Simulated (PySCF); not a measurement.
Estimate the missing entries of this data sheet.

Species: C₅H₅ClO₂.
SMILES: `O=CO[C@H]1C=C(Cl)C1`

Conformer (atom-mapped SMILES and torsion angles): `[O:1]=[CH:2][O:3][C@H:4]1[CH:5]=[C:6]([Cl:7])[CH2:8]1`: O1–C2–O3–C4 0°, C2–O3–C4–C5 132°.

```tsv
property	level	value
rotational constants A, B, C of the GFN2-xTB geometry	GFN2-xTB	?
dipole moment	CAM-B3LYP/def2-SVPD	1.17 D
HOMO energy	CAM-B3LYP/def2-SVPD	-8.92 eV
LUMO energy	CAM-B3LYP/def2-SVPD	?
lowest singlet excitation	TDDFT CAM-B3LYP/def2-SVPD	5.94 eV (209 nm, f = 0.004)
strongest line among the 8 lowest singlet transitions	TDDFT CAM-B3LYP/def2-SVPD	S2 at 6.64 eV (187 nm, f = 0.306)
lowest triplet excitation (Tamm–Dancoff)	TDA CAM-B3LYP/def2-SVPD	?
static isotropic polarisability	CAM-B3LYP/def2-SVPD	78.4 au
electronic spatial extent ⟨r²⟩ about the centre of nuclear charge	CAM-B3LYP/def2-SVPD	1525 bohr²
13C chemical shifts (computed TMS as zero) by class	GIAO PBE0/pcSseg-1	164.5 (1 C), 150.7 (1 C), 140.8 (1 C), 63.6 (1 C), 49.0 (1 C) ppm
1H chemical shifts (computed TMS as zero) by class	GIAO PBE0/pcSseg-1	8.11 (1 H), 6.46 (1 H), 6.00 (1 H), 3.14 (1 H), 2.88 (1 H) ppm
isotropic shieldings of nuclei other than C and H, by class	GIAO PBE0/pcSseg-1	-100 (1 O), 107 (1 O), 707 (1 Cl) ppm
```

Gas-phase values; electronic properties from PySCF, density fitting. One conformer (not necessarily the lowest) at the GFN2-xTB geometry, without solvent, vibrations or thermal averaging.

**Question.** Give the lowest triplet excitation (Tamm–Dancoff).

**Answer.** 4.16 eV.

**Question.** The LUMO energy?

**Answer.** 0.59 eV.

**Question.** What are the rotational constants A, B, C of the GFN2-xTB geometry?

**Answer.** 8.075, 0.696, 0.685 GHz.

No computed singlet falls in the visible range (750 to 380 nm, 1.65 to 3.26 eV); S1 lies 2.68 eV above its blue end. The polarisability is 11.62 Å³ as a volume (1 au = 0.148185 Å³), or 1.15 au for each of the 68 electrons. The vertical singlet–triplet gap S1 − T1 is 1.78 eV (TDDFT singlet less Tamm–Dancoff triplet; S1: HOMO−1→LUMO+1, weight 0.72; T1: HOMO→LUMO, weight 0.84). The rotational constants are those of a nearly prolate symmetric top. The principal polarisabilities are 61.0, 66.0 and 108.3 au; their mean is the isotropic value.

For the NMR shielding job (PBE0/pcSseg-1), on Arm Neoverse N1, one thread, on a shared host, this took 37 s.
